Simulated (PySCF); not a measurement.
Spectra and structures to be paired. Method used: TDDFT PBE0/def2-SVPD, vertical, gas phase, core orbitals frozen in the response in PySCF. Geometries: GFN2-xTB; one conformer of each isolated species. Triplets are in the Tamm–Dancoff approximation. Ions are computed without counter-ions or solvent.

A. `C[c+]1cc1-n1cccc1`
B. `CCC(=O)OCC#N`
C. `FC(F)CCC(Cl)(Cl)Cl`

Lowest singlet levels (six at most, fewer where fewer were computed) with oscillator strengths:

1. 206 nm (f 0.001); 168 nm (f 0.026); 165 nm (f 0.018); 156 nm (f 0.042); 154 nm (f 0.001); 152 nm (f 0.003); T1 5.49 eV
2. 314 nm (f 0.006); 298 nm (f 0.004); 228 nm (f 0.026); 217 nm (f 0.500); 189 nm (f 0.000); 178 nm (f 0.001); T1 2.96 eV
3. 195 nm (f 0.000); 184 nm (f 0.012); 182 nm (f 0.016); 175 nm (f 0.004); 171 nm (f 0.008); 170 nm (f 0.013); T1 5.78 eV

Problem. Which spectrum belongs to which structure?

Solution. 1 = B, 2 = A, 3 = C.
- A: S1 at 3.95 eV, HOMO→LUMO (84%), HOMO→LUMO+1 (15%); Löwdin shares by element: HOMO carbon 85% or more (atoms not listed hold the other 15%); LUMO carbon 73% or more, hydrogen 7% or more (atoms not listed hold the other 21%); HOMO -11.02 and LUMO -6.07 eV.
- B: S1 at 6.03 eV, HOMO→LUMO (80%), HOMO→LUMO+1 (16%); Löwdin shares by element: HOMO oxygen 71%, carbon 19% or more; LUMO oxygen 32%, carbon 28% or more, nitrogen 8% (atoms not listed hold the other 31%); HOMO -8.72 and LUMO -0.48 eV.
- C: S1 at 6.36 eV, HOMO→LUMO (97%); Löwdin shares by element: HOMO chlorine 99%; LUMO chlorine 73%, carbon 24% or more; HOMO -8.89 and LUMO -0.96 eV; point group Cs, 1 of its 6 listed states under f = 0.0005.

Timing: 3 timed runs behind this (TDDFT PBE0/def2-SVPD; inputs of 14 to 17 atoms) took 40 s to 2.2 min of wall time each, on one thread of Arm Neoverse V1 (where recorded). Some hosts were shared with other jobs, which can slow a run.
